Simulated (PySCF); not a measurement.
A series of related molecules.

All values: PBE0/pcSseg-1 (PySCF) at GFN2-xTB geometries, gas phase, one conformer each.

(1) Rank by dipole moment, highest first.
A. `[O:1]=[C:2]([CH2:3][SiH3:4])[SiH2:5][N:6]([SiH3:7])[SiH3:8]` with O1–C2–C3–Si4 -83°, O1–C2–Si5–N6 6°, C2–Si5–N6–Si7 -4°
B. `[CH3:1][CH:2]([CH3:3])[C:4](=[O:5])[SiH2:6][N:7]([SiH3:8])[SiH3:9]` with C1–C2–C4–O5 -2°, C2–C4–Si6–N7 -169°, C4–Si6–N7–Si8 168°
C. `[CH3:1][CH2:2][O:3][C:4](=[O:5])[SiH2:6][N:7]([SiH3:8])[SiH3:9]` with C1–C2–O3–C4 160°, C2–O3–C4–O5 1°, O3–C4–Si6–N7 180°, C4–Si6–N7–Si8 6°
D. `[CH3:1][C:2](=[O:3])[C:4](=[O:5])[SiH2:6][N:7]([SiH3:8])[SiH3:9]` with C1–C2–C4–O5 -14°, C2–C4–Si6–N7 -177°, C4–Si6–N7–Si8 -93°
E. `[CH3:1][C:2](=[O:3])[O:4][C:5](=[O:6])[SiH2:7][N:8]([SiH3:9])[SiH3:10]` with C1–C2–O4–C5 170°, C2–O4–C5–O6 -10°, O4–C5–Si7–N8 179°, C5–Si7–N8–Si9 -175°
F. `[CH3:1][O:2][CH2:3][C:4](=[O:5])[SiH2:6][N:7]([SiH3:8])[SiH3:9]` with C1–O2–C3–C4 -89°, O2–C3–C4–O5 162°, C3–C4–Si6–N7 -175°, C4–Si6–N7–Si8 10°

(2) Rank by LUMO energy, lowest first.
A. `O=C(N[SiH3])[SiH2]N([SiH3])[SiH3]`
B. `O=C([SiH2]N([SiH3])[SiH3])C1CC1`
C. `C(OC(=O)[SiH2]N([SiH3])[SiH3])C`
D. `O=C[SiH2]N([SiH3])[SiH3]`
E. `[SiH3]N([SiH3])[SiH2]C(=O)C[SiH3]`
F. `CC(=O)C(=O)[SiH2]N([SiH3])[SiH3]`

Results:

(1) E (3.60 D), A (3.29 D), B (3.13 D), F (2.78 D), C (2.42 D), D (1.03 D).

(2) F (-2.85 eV), D (-1.75 eV), E (-1.60 eV), B (-1.45 eV), A (-0.82 eV), C (-0.60 eV).

All values together:

| SMILES | change | formula | μ (D) | HOMO (eV) | LUMO (eV) | lowest IAO charge (e) | highest IAO charge (e) | lowest Hirshfeld charge (e) | highest Hirshfeld charge (e) |
| --- | --- | --- | --- | --- | --- | --- | --- | --- | --- |
| O=C[SiH2]N([SiH3])[SiH3] | parent | CH9NOSi3 | 2.11 | -7.31 | -1.75 | -1.034 (N) | +0.843 (Si) | -0.347 (N) | +0.363 (Si) |
| C=CC(=O)[SiH2]N([SiH3])[SiH3] | H on C replaced by vinyl | C3H11NOSi3 | 3.65 | -7.35 | -2.41 | -1.028 (N) | +0.818 (Si) | -0.347 (N) | +0.347 (Si) |
| CC(C)C(=O)[SiH2]N([SiH3])[SiH3] | H on C replaced by iPr | C4H15NOSi3 | 3.13 | -7.12 | -1.45 | -1.030 (N) | +0.816 (Si) | -0.347 (N) | +0.348 (Si) |
| CCOC(=O)[SiH2]N([SiH3])[SiH3] | H on C replaced by OC2H5 | C3H13NO2Si3 | 2.42 | -7.43 | -0.60 | -1.038 (N) | +0.851 (Si) | -0.347 (N) | +0.356 (Si) |
| O=C(N[SiH3])[SiH2]N([SiH3])[SiH3] | H on C replaced by NHSiH3 | CH12N2OSi4 | 3.45 | -7.45 | -0.82 | -1.031 (N) | +0.850 (Si) | -0.345 (N) | +0.359 (Si) |
| COCC(=O)[SiH2]N([SiH3])[SiH3] | H on C replaced by CH2OCH3 | C3H13NO2Si3 | 2.78 | -7.04 | -1.63 | -1.036 (N) | +0.816 (Si) | -0.349 (N) | +0.345 (Si) |
| CC(=O)OC(=O)[SiH2]N([SiH3])[SiH3] | H on C replaced by OCOCH3 | C3H11NO3Si3 | 3.60 | -7.61 | -1.46 | -1.038 (N) | +0.852 (Si) | -0.347 (N) | +0.356 (Si) |
| CC(=O)C(=O)[SiH2]N([SiH3])[SiH3] | H on C replaced by COCH3 | C3H11NO2Si3 | 1.03 | -6.85 | -2.85 | -1.023 (N) | +0.809 (Si) | -0.344 (N) | +0.347 (Si) |
| O=C([SiH2]N([SiH3])[SiH3])C1CC1 | H on C replaced by cPr | C4H13NOSi3 | 3.84 | -7.24 | -1.45 | -1.029 (N) | +0.815 (Si) | -0.347 (N) | +0.349 (Si) |
| O=C(C[SiH3])[SiH2]N([SiH3])[SiH3] | H on C replaced by CH2SiH3 | C2H13NOSi4 | 3.29 | -7.24 | -1.60 | -1.031 (N) | +0.825 (Si) | -0.347 (N) | +0.349 (Si) |

Conformers: `[O:1]=[CH:2][SiH2:3][N:4]([SiH3:5])[SiH3:6]` with O1–C2–Si3–N4 1°, C2–Si3–N4–Si5 -1°; `[CH2:1]=[CH:2][C:3](=[O:4])[SiH2:5][N:6]([SiH3:7])[SiH3:8]` with C1–C2–C3–O4 178°, C2–C3–Si5–N6 -178°, C3–Si5–N6–Si7 174°; `[CH3:1][CH:2]([CH3:3])[C:4](=[O:5])[SiH2:6][N:7]([SiH3:8])[SiH3:9]` with C1–C2–C4–O5 -2°, C2–C4–Si6–N7 -169°, C4–Si6–N7–Si8 168°; `[CH3:1][CH2:2][O:3][C:4](=[O:5])[SiH2:6][N:7]([SiH3:8])[SiH3:9]` with C1–C2–O3–C4 160°, C2–O3–C4–O5 1°, O3–C4–Si6–N7 180°, C4–Si6–N7–Si8 6°; `[O:1]=[C:2]([NH:3][SiH3:4])[SiH2:5][N:6]([SiH3:7])[SiH3:8]` with O1–C2–N3–Si4 0°, O1–C2–Si5–N6 -2°, C2–Si5–N6–Si7 -177°; `[CH3:1][O:2][CH2:3][C:4](=[O:5])[SiH2:6][N:7]([SiH3:8])[SiH3:9]` with C1–O2–C3–C4 -89°, O2–C3–C4–O5 162°, C3–C4–Si6–N7 -175°, C4–Si6–N7–Si8 10°; `[CH3:1][C:2](=[O:3])[O:4][C:5](=[O:6])[SiH2:7][N:8]([SiH3:9])[SiH3:10]` with C1–C2–O4–C5 170°, C2–O4–C5–O6 -10°, O4–C5–Si7–N8 179°, C5–Si7–N8–Si9 -175°; `[CH3:1][C:2](=[O:3])[C:4](=[O:5])[SiH2:6][N:7]([SiH3:8])[SiH3:9]` with C1–C2–C4–O5 -14°, C2–C4–Si6–N7 -177°, C4–Si6–N7–Si8 -93°; `[O:1]=[C:2]([SiH2:3][N:4]([SiH3:5])[SiH3:6])[CH:7]1[CH2:8][CH2:9]1` with O1–C2–Si3–N4 -6°, C2–Si3–N4–Si5 5°, O1–C2–C7–C8 -153°; `[O:1]=[C:2]([CH2:3][SiH3:4])[SiH2:5][N:6]([SiH3:7])[SiH3:8]` with O1–C2–C3–Si4 -83°, O1–C2–Si5–N6 6°, C2–Si5–N6–Si7 -4°.

Give the shifts from the parent, `O=C[SiH2]N([SiH3])[SiH3]`.

```json
{"SMILES": "C=CC(=O)[SiH2]N([SiH3])[SiH3]", "change in μ (D)": "+1.54", "change in HOMO (eV)": "-0.04", "change in LUMO (eV)": "-0.66"}
{"SMILES": "CC(C)C(=O)[SiH2]N([SiH3])[SiH3]", "change in μ (D)": "+1.02", "change in HOMO (eV)": "+0.19", "change in LUMO (eV)": "+0.30"}
{"SMILES": "CCOC(=O)[SiH2]N([SiH3])[SiH3]", "change in μ (D)": "+0.31", "change in HOMO (eV)": "-0.12", "change in LUMO (eV)": "+1.15"}
{"SMILES": "O=C(N[SiH3])[SiH2]N([SiH3])[SiH3]", "change in μ (D)": "+1.34", "change in HOMO (eV)": "-0.14", "change in LUMO (eV)": "+0.93"}
{"SMILES": "COCC(=O)[SiH2]N([SiH3])[SiH3]", "change in μ (D)": "+0.67", "change in HOMO (eV)": "+0.27", "change in LUMO (eV)": "+0.12"}
{"SMILES": "CC(=O)OC(=O)[SiH2]N([SiH3])[SiH3]", "change in μ (D)": "+1.49", "change in HOMO (eV)": "-0.30", "change in LUMO (eV)": "+0.29"}
{"SMILES": "CC(=O)C(=O)[SiH2]N([SiH3])[SiH3]", "change in μ (D)": "-1.08", "change in HOMO (eV)": "+0.46", "change in LUMO (eV)": "-1.10"}
{"SMILES": "O=C([SiH2]N([SiH3])[SiH3])C1CC1", "change in μ (D)": "+1.73", "change in HOMO (eV)": "+0.07", "change in LUMO (eV)": "+0.30"}
{"SMILES": "O=C(C[SiH3])[SiH2]N([SiH3])[SiH3]", "change in μ (D)": "+1.18", "change in HOMO (eV)": "+0.07", "change in LUMO (eV)": "+0.15"}
```

Run times: 10 timed runs behind this (PBE0/pcSseg-1 NMR shielding; inputs of 15 to 24 atoms) took 36 s to 3.1 min of wall time each (median 68 s), on one thread of various Arm Neoverse and Intel Xeon processors. The hosts were shared, so the times are rough.
